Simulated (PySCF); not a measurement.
Si(H)(Me)(SH)2 (CH6S2Si), SMILES C[SiH](S)S. Atoms are numbered in the order given.

```xyz
10

Si    -0.2601    -0.2013     0.4945
C     -1.9700    -0.7186    -0.0689
S      1.3282    -1.2416    -0.5476
S     -0.0794     1.8903     0.0080
H     -0.0885    -0.4568     1.9533
H     -2.0881    -0.5421    -1.1491
H     -2.7478    -0.1535     0.4699
H     -2.1241    -1.7923     0.1234
H      1.3289    -2.3039     0.2932
H      1.2005     1.9984     0.4342
```
Charge 0, spin multiplicity 1.

Coordinates come from a B3LYP-D3(BJ)/def2-SVP optimisation. Other conformers were not sampled.

The numbers are results of PBE/def2-TZVP in PySCF, not measurements.

ESP charges are fitted to the potential on shells at 1.4 to 2.0 van der Waals radii. Atomic charges (e):

| atom | Löwdin | Mulliken | meta-Löwdin | ESP fit | IAO |
|---|---|---|---|---|---|
| Si1 | -0.27 | 0.32 | 0.66 | 0.39 | 0.77 |
| C2 | -0.47 | -0.44 | ? | -0.45 | -0.74 |
| S3 | 0.12 | -0.30 | ? | -0.34 | -0.32 |
| S4 | 0.14 | -0.31 | ? | -0.26 | -0.31 |
| H5 | -0.03 | -0.02 | ? | -0.11 | -0.12 |
| H6 | 0.14 | 0.14 | 0.14 | 0.15 | 0.17 |
| H7 | 0.14 | 0.14 | 0.14 | 0.15 | 0.17 |
| H8 | 0.14 | 0.13 | 0.14 | 0.12 | 0.17 |
| H9 | 0.05 | 0.16 | 0.11 | 0.19 | 0.11 |
| H10 | 0.06 | 0.17 | 0.12 | 0.17 | 0.12 |

Fill in the missing entries. (Estimate from the structure and the level; the computed values follow.)


- C2, meta-Löwdin: -0.60
- S3, meta-Löwdin: -0.31
- S4, meta-Löwdin: -0.30
- H5, meta-Löwdin: -0.10

Give the Mayer and Wiberg (Löwdin basis) orders of the bonds. (An estimate is asked for; the answer gives what the named calculation found.)


| bond | Mayer | Wiberg |
|---|---|---|
| Si1–C2 | 0.99 | 1.26 |
| Si1–S3 | 1.16 | 1.61 |
| Si1–S4 | 1.17 | 1.63 |
| Si1–H5 | 0.91 | 0.91 |
| C2–H6 | 0.94 | 0.90 |
| C2–H7 | 0.93 | 0.89 |
| C2–H8 | 0.94 | 0.89 |
| S3–H9 | 0.93 | 1.01 |
| S4–H10 | 0.93 | 1.01 |
